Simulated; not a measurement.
Coupled-cluster diagnostics for Cu(NCMe)Cl (C₂H₃ClCuN).

Geometry of the singlet (B3LYP-D4/def2-SVP):

| atom | x (Å) | y (Å) | z (Å) |
| --- | --- | --- | --- |
| Cu1 | 0.827 | 1.245 | -2.270 |
| N2 | 0.264 | 0.398 | -0.721 |
| C3 | -0.088 | -0.133 | 0.245 |
| C4 | -0.531 | -0.799 | 1.458 |
| H5 | 0.288 | -1.404 | 1.876 |
| H6 | -1.384 | -1.459 | 1.236 |
| H7 | -0.841 | -0.054 | 2.206 |
| Cl8 | 1.465 | 2.206 | -4.029 |

Correlated methods freeze 17 core orbitals.

(1) Estimate the CCSD(T) correlation energy, the shares of MP2 and (T), T1 and the reference's ⟨S²⟩ for: charge 0, singlet, own geometry in def2-TZVP; and the rough time on 4 threads of Arm Neoverse V2 on a shared host.

Answers

(1) 
```csv
state,basis,correlation (eV),MP2 share (%),(T) share (%),T1,⟨S²⟩ (pure),wall time
"charge 0, singlet, own geometry",def2-TZVP,-31.535,98.7,4.3,0.023,0.00 (0.00),54 s
```
Customary marks for T1 are 0.02 (closed shells), 0.045 (open shells) and about 0.05 (3d metals). T1 exceeds 0.02 in 1 of 1 rows and 0.045 in 0; the higher it lies, the less the single-reference result can be trusted.
